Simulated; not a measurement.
Question: Isoelectronic series with 63 electrons, all held in the configuration [Xe] 4f7 6s2, which need not be the ground one along the series. All-electron calculation, scalar-relativistic Kohn-Sham, r2SCAN, spin-polarised, spherical densities, finite nucleus; open shells are filled with parallel spins first (spin-orbit coupling, left out, can overturn this in heavy ions); meta-GGA in the generalised Kohn-Sham scheme; Fermi nuclear charge, rms radius of each element as measured or else 0.836 A^(1/3) + 0.57 fm. Program: a radial shooting solver on a logarithmic mesh with Libxc functionals. Total energies (hartree) and mean radii <r> (bohr):

ion,E (hartree),6s down,6s up,4f up,5p down
Eu,-10844.8363,4.522,4.235,0.9433,1.666
Dy3+,-12154.8821,2.870,2.807,0.7220,1.410
Tm6+,-13554.3255,2.267,2.234,0.6135,1.225
Hf9+,-15044.7258,1.911,1.890,0.5410,1.087
Re12+,-16628.3283,1.666,1.651,0.4871,0.9805
Pt15+,-18307.5318,1.483,1.472,0.4446,0.8944
Tl18+,-20085.1940,1.339,1.330,0.4099,0.8231
Po21+,-21964.4197,1.222,1.215,0.3808,0.7628
Fr24+,-23948.7052,1.124,1.118,0.3559,0.7110
Th27+,-26042.2749,1.040,1.035,0.3343,0.6659
Np30+,-28250.2105,0.9682,0.9640,0.3154,0.6262
Cm33+,-30576.7035,0.9049,0.9013,0.2986,0.5910
Es36+,-33028.3383,0.8488,0.8457,0.2836,0.5594
No39+,-35611.5497,0.7986,0.7958,0.2700,0.5309
Db42+,-38333.9617,0.7532,0.7508,0.2578,0.5051
Hs45+,-41205.6373,0.7119,0.7098,0.2466,0.4816
Fl51+,-47434.2811,0.6393,0.6376,0.2271,0.4401
Ts54+,-50819.9668,0.6070,0.6055,0.2184,0.4218

Estimate the row of Rg48+.

Answer: E (hartree) -44234.3481; 6s down 0.6741; 6s up 0.6723; 4f up 0.2364; 5p down 0.4600.

Run times: 19 timed runs behind this took 0.25 to 0.72 s of wall time each (median 0.27 s), on one thread (processor not recorded).
